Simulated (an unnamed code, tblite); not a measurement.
Species of one formula, C4H6Br4N2V (doublet), each relaxed with PBE-D4/def2-SVP in the unnamed code.

The xTB rows come from tblite. Correlated methods freeze 47 core orbitals; core or outer-core shells of Br, V are correlated, in sets that lack core-valence functions. Single mean-field runs in def2-TZVP are fitted with def2-universal-jkfit.

Run but left out: MP2/def2-TZVP (A: ⟨S²⟩ 0.93, where a pure state has 0.75).

A: At MP2/def2-TZVP the charge 0 doublet is spin-contaminated (final ⟨S²⟩ up to 0.93, 0.75 for a pure state). B: At MP2/def2-TZVP the charge 0 doublet is spin-contaminated (final ⟨S²⟩ up to 0.98, 0.75 for a pure state).

Other spin states weren't relaxed.

A: cis-V(NCMe)2Br4 (C4H6Br4N2V)

```xyz
17

Br    0.512    1.649    3.501
Br   -2.273   -0.438    3.141
Br    0.951   -1.613    2.023
Br   -1.658    2.104    0.652
C    -1.819   -1.499   -0.604
C    -2.495   -2.334   -1.579
C     2.011    1.369   -0.114
C     3.141    1.888   -0.860
N    -1.292   -0.835    0.196
N     1.109    0.964    0.505
V    -0.474    0.328    1.792
H    -3.384   -2.805   -1.113
H    -1.818   -3.133   -1.939
H    -2.828   -1.725   -2.443
H     3.740    2.558   -0.211
H     2.791    2.463   -1.740
H     3.788    1.057   -1.206
```

B: trans-V(NCMe)2Br4 (C₄H₆Br₄N₂V)

```xyz
17

Br    0.1805    2.1439   -1.1409
Br   -0.1846   -2.1284    1.1405
Br   -1.4616    1.0232    1.6538
Br    1.4576   -1.0078   -1.6544
C     2.5550    0.7404    1.8039
C     3.7077    1.0639    2.6190
C    -2.5558   -0.7369   -1.8041
C    -3.7049   -1.0746   -2.6186
N     1.6274    0.4786    1.1487
N    -1.6307   -0.4656   -1.1492
V    -0.0021    0.0083   -0.0003
H     4.5171    1.4825    1.9879
H     4.0824    0.1514    3.1247
H     3.4305    1.8108    3.3896
H    -4.5412   -1.4170   -1.9767
H    -3.4420   -1.8849   -3.3278
H    -4.0351   -0.1879   -3.1960
```

Question: Estimate their order by electronic energy at RPA@PBE/def2-TZVP, counted from the lowest.

Answer: A (0.0) < B (18.2), in kJ/mol.

Question: Do the other levels pick the same lowest one?

Answer: Not HF/def2-TZVP. Energies above each level's lowest (kJ/mol):

```json
{"level": "GFN1-xTB", "A": "0.0", "B": "18.3"}
{"level": "GFN2-xTB", "A": "0.0", "B": "4.0"}
{"level": "HF/def2-TZVP", "A": "8.0", "B": "0.0"}
{"level": "PBE-D4/def2-SVP", "A": "0.0", "B": "7.5"}
{"level": "PBE-D4/def2-TZVP", "A": "0.0", "B": "6.8"}
{"level": "r2SCAN-D4/def2-TZVP", "A": "0.0", "B": "7.6"}
{"level": "PBE0-D4/def2-SVP", "A": "0.0", "B": "10.3"}
{"level": "PBE0-D4/def2-TZVP", "A": "0.0", "B": "9.3"}
{"level": "r2SCAN0-D4/def2-TZVP", "A": "0.0", "B": "8.8"}
{"level": "RPA@PBE/def2-TZVP", "A": "0.0", "B": "18.2"}
```
Point groups (tolerance 0.1 Å): A not assigned, B not assigned. A and B have the same bonds, so they are conformers or stereoisomers.

Timing: 20 timed runs behind this (inputs of 17 atoms), wall time, on 1 to 2 threads of AMD EPYC 7R13, plus one NVIDIA H100 GPU for 16 of the runs. Among them: PBE-D4/def2-SVP single point in the unnamed code (2 runs), 18 s each on one NVIDIA H100 GPU, with 2 threads; PBE0-D4/def2-SVP single point in the unnamed code (2 runs), 16 to 23 s each on one NVIDIA H100 GPU, with 2 threads; r2SCAN-D4/def2-TZVP single point in the unnamed code (2 runs), 18 to 24 s each on one NVIDIA H100 GPU, with 2 threads; PBE-D4/def2-TZVP single point in the unnamed code (2 runs), 22 to 27 s each on one NVIDIA H100 GPU, with 2 threads; MP2/def2-TZVP single point in the unnamed code (2 runs), 22 to 37 s each on one NVIDIA H100 GPU, with 2 threads. Each time covers all that its run computed. The hosts and some GPUs were shared, so the times are rough. The unnamed code was a development build.
